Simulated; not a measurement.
Neutral tungsten, configuration [Xe] 4f14 5d4 6s2 (the NIST ground configuration). Calculated with a radial shooting solver on a logarithmic mesh with Libxc functionals: scalar-relativistic Kohn-Sham, PW91, spin-polarised, spherical densities, finite nucleus; open shells are filled with parallel spins first (spin-orbit coupling, left out, can overturn this in heavy ions); Fermi nuclear charge, rms radius 5.3658 fm.

Normalised radial functions P(r) = r R(r), r in bohr:

r          6s down
0.0007894   0.0153
0.001078    0.0195
0.001462    0.0244
0.001997    0.0302
0.002706    0.0366
0.003697    0.0435
0.005011    0.0496
0.006845    0.0536
0.009277    0.0528
0.01267     0.0439
0.01718     0.0241
0.02347    -0.0087
0.0318     -0.0478
0.04345    -0.0796
0.05888    -0.0776
0.08044    -0.0218
0.109       0.0680
0.1489      0.1209
0.2019      0.0527
0.2758     -0.1071
0.3737     -0.1705
0.5106     -0.0105
0.692       0.2223
0.9453      0.2550
1.281      -0.0018
1.75       -0.3687
2.372      -0.5884
3.241      -0.5812
4.392      -0.4031
6          -0.1947
8.132      -0.0670
11.11      -0.0119

6s down: eigenvalue -4.805 eV, 5 radial nodes at r = 0.0218, 0.0870, 0.225, 0.517, 1.28 bohr, <r> = 3.33 bohr, 90 % of the charge inside 5.01 bohr.

The run behind this took 0.34 s (wall time) on one thread (processor not recorded).
